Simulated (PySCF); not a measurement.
Delta-SCF ions had no search for a lower state. Excitations are Tamm–Dancoff values on a coarser integration grid. The basis has no diffuse functions, so Rydberg states are missing or too high.

**C5H5NO, SMILES `c1cc(ccn1)O` (H–O–C–C torsion 0°) (charge 0, multiplicity 1)**

Computed with TPSSh-D3(BJ)/def2-TZVP // B3LYP-D3(BJ)/def2-SVP in PySCF.

```yaml
HOMO: -6.58 eV
dipole_moment: 2.77 D
HOMO–LUMO gap: 5.65 eV
LUMO: -0.93 eV
S1 excitation (TDA): 4.95 eV
S1 oscillator strength: 0.000
T1 excitation (TDA): 4.22 eV
S1–T1 gap (TDA): 0.73 eV
vertical ionisation energy (Delta-SCF): 9.27 eV
total_energy: -323.6600 Ha
cost: about 26 core-minutes (a rough figure)
```

```xyz
12

O     -2.1315    -0.7808    -0.2686
C     -0.8777    -0.3049    -0.1158
C      0.1829    -1.0746     0.3804
C      1.4404    -0.4773     0.4961
N      1.6994     0.7880     0.1623
C      0.6780     1.5115    -0.3100
C     -0.6186     1.0260    -0.4701
H     -2.1653    -1.7054     0.0127
H      0.0338    -2.1186     0.6714
H      2.2808    -1.0662     0.8827
H      0.9005     2.5501    -0.5815
H     -1.4228     1.6522    -0.8597
```
